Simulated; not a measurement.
Reactions of CH₅BCl₂Sn, SMILES `B[CH2][SnH]([Cl])[Cl]`.

Gas-phase electronic energies from the program, PBE0-D4/def2-TZVP geometries. CCSD(T)/CBS is the MP2 limit (def2-TZVPP, def2-QZVPP) plus CCSD(T) − MP2 in def2-TZVPP, frozen cores. This one scheme is used for every species. Elements past krypton have def2 core potentials. For Br, Se, Sn outer-core shells are correlated without core-valence functions, which leaves a few kJ/mol of doubt a bond. Scalar relativity is left out up to krypton. One conformer a species, not always the lowest.

Task: Order these by ΔE at CCSD(T)/CBS, lowest first. (Best estimate.)
A. `B[CH2][SnH]([Cl])[Cl]` + `N=C[SeH]` → `BC/N=C/[SeH]` + `[Cl][SnH2][Cl]`
B. `B[CH2][SnH]([Cl])[Cl]` + HCl → `[Cl][SnH]([Cl])[Cl]` + `BC`
C. `B[CH2][SnH]([Cl])[Cl]` → `[Cl][Sn][Cl]` + `BC`
D. `B[CH2][SnH]([Cl])[Cl]` + H₂ → `B[CH2][SnH2][Cl]` + HCl
E. `B[CH2][SnH]([Cl])[Cl]` + HBr → `[Cl][SnH]([Cl])[Br]` + `BC`
F. `B[CH2][SnH]([Cl])[Cl]` + H–F → `[F][SnH]([Cl])[Cl]` + `BC`

Result: E (-78.0 kJ/mol), B (-61.7 kJ/mol), F (-24.9 kJ/mol), C (-16.7 kJ/mol), D (+76.4 kJ/mol), A (+87.4 kJ/mol).

Largest T1 diagnostic: 0.014, for `[Cl][Sn][Cl]`.

Wall-clock times of runs on species here: PBE0-D4/def2-TZVP vibrational analysis (12 runs), 0.15 s to 4.1 min each. They ran on 2 to 4 threads of AMD EPYC 7R13 or Arm Neoverse V2 (where recorded), plus one NVIDIA H100 GPU for one of the runs. Some shared hosts and GPUs; development build.
